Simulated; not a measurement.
Species: the berkelium ion Bk90+. Configuration: [He] 2s2 2p3. Method: scalar-relativistic Kohn-Sham, r2SCAN, spin-polarised, spherical densities, finite nucleus; open shells are filled with parallel spins first (spin-orbit coupling, left out, can overturn this in heavy ions); meta-GGA in the generalised Kohn-Sham scheme; Fermi nuclear charge, rms radius 5.82 fm (estimated from 0.836 A^(1/3) + 0.57 fm); computed with a radial shooting solver on a logarithmic mesh with Libxc functionals.

Unscreened Slater integrals over Kohn-Sham orbitals (eV). They are taken over the spin-up orbitals.

| integral | value |
|---|---|
| F0(2p,2p) | 512.88 |
| F2(2p,2p) | 241.14 |
| F0(2p,2s) | 490.72 |
| G1(2p,2s) | 286.14 |
| F0(2p,1s) | 702.73 |
| G1(2p,1s) | 133.54 |
| F0(2s,2s) | 478.56 |
| F0(2s,1s) | 687.75 |
| G0(2s,1s) | 76.964 |
| F0(1s,1s) | 2087.6 |

Derived for the open shells (J is the average intra-shell exchange parameter used in DFT+U). 2p: J = F2/5 = 48.23 eV.

Timing: the run behind this took 0.08 s of wall time on one thread (processor not recorded).
